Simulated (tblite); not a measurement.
C₇H₁₅, charge +1, singlet, geometry from GFN2-xTB (a state made from the parent by changing its charge); GFN1-xTB in tblite 0.6.0.

tblite was given this input:
```
$ tblite run mol.xyz --method gfn1 --charge 1 --spin 0 --json tblite.json --no-restart

# file mol.xyz
22

C      3.27790449    -0.65878401    -0.14797488
C      2.41774014     0.44606311     0.19199550
C      1.25602984     0.34861045     1.00834560
C      0.27062355     0.08915205    -0.20998507
C     -1.16049125     0.16520136     0.33253252
C     -2.14559744    -0.15446643    -0.79515247
C     -3.57157510    -0.09230389    -0.25876775
H      2.94274901    -1.61649620     0.24357982
H      4.26082959    -0.42724700     0.28846558
H      3.48590244    -0.71398444    -1.21984346
H      2.64177690     1.40622676    -0.26336795
H      1.21970069    -0.50582601     1.67946187
H      0.95319400     1.26817544     1.50237319
H      0.38869201     0.83947392    -0.99259473
H      0.45664350    -0.89866102    -0.62901747
H     -1.36515437     1.16326665     0.72007792
H     -1.28828776    -0.55153607     1.14423538
H     -2.02750996     0.56441334    -1.60688440
H     -1.94758475    -1.15130467    -1.19123823
H     -3.80176570     0.89933724     0.12135135
H     -4.26703095    -0.32196232    -1.06197173
H     -3.71995989    -0.81471128     0.53941242
```

Q: Write the output that tblite gives for this input, abridged.

A: 
```
xTB calculator
 | screened Coulomb repulsion
 | Coulomb electrostatics
 |  * isotropic Klopman-Ohno-Mataga-Nishimoto electrostatics
 |  * onsite third-order electrostatics
 | DFT-D3(BJ) dispersion correction

halogen bonding energy    0.0000000000000E+00 Eh
repulsion energy          3.4372822879944E-01 Eh
dispersion energy        -8.0998041891397E-03 Eh
number of electrons       4.2000000000000E+01 e
integral cutoff           1.9731147476801E+01 bohr

------------------------------------------------------------
  cycle        total energy    energy error   density error
------------------------------------------------------------
      1     -22.35013245528  -2.2685761E+01   5.4988348E-01
      2     -22.38502583415  -3.4893379E-02   3.2352129E-01
      3     -22.37956897880   5.4568554E-03   6.0593973E-02
      4     -22.38763105478  -8.0620760E-03   5.2779186E-03
      5     -22.38783703733  -2.0598255E-04   4.2808038E-03
      6     -22.38790384194  -6.6804613E-05   1.2437248E-03
      7     -22.38791736454  -1.3522596E-05   1.1893330E-04
      8     -22.38791740206  -3.7522533E-08   1.9652714E-05
------------------------------------------------------------

electronic energy        -2.2723545826668E+01 Eh
total energy             -2.2387917402058E+01 Eh

Post processing:
 | Mayer-Wiberg bond orders

[Info] JSON dump of results written to 'tblite.json'
```
